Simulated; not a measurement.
Consider the substitution at a C–C bond: `C[CH2][Ga]([F])[F]` + `NBCN` → `CNBCN` + `[CH3][Ga]([F])[F]`.

Isolated molecules relaxed with PBE0-D4/def2-TZVP; ΔE leaves out vibrations. CBS: MP2 limit from def2 TZ/QZ plus the TZ coupled-cluster correction, frozen cores. Functionals use def2-TZVPP. B3LYP here is the variant with VWN-RPA as its local correlation; programs differ in this. For Ga outer-core shells are correlated without core-valence functions, which leaves a few kJ/mol of doubt a bond. Scalar relativity is left out up to krypton. One conformer a species, not always the lowest.

Is it downhill or uphill in electronic energy at CCSD(T)/CBS, and by how much? (Estimate.)

Computed: Uphill: ΔE = +18.9 kJ/mol.

What do these levels give: PBE-D4, B3LYP-D4, ωB97M-V, B3LYP, MP2/def2-TZVPP, MP2/def2-QZVPP? (Best estimate.)

The calculation gave: PBE-D4 16.8, B3LYP-D4 16.4, ωB97M-V 17.5, B3LYP 15.3, MP2/def2-TZVPP 18.6, MP2/def2-QZVPP 19.9 kJ/mol.

Largest T1 diagnostic among the species: 0.014.

Wall times of runs on species here (7 to 14 atoms): PBE-D4/def2-TZVPP single point (4 runs), 2.3 to 3.5 s each; PBE0-D4/def2-TZVP vibrational analysis (3 runs), 89 s to 2.8 min each. They ran on 2 to 4 threads of various Arm Neoverse and Intel Xeon processors (where recorded). Some hosts were shared, and the program was a development build.
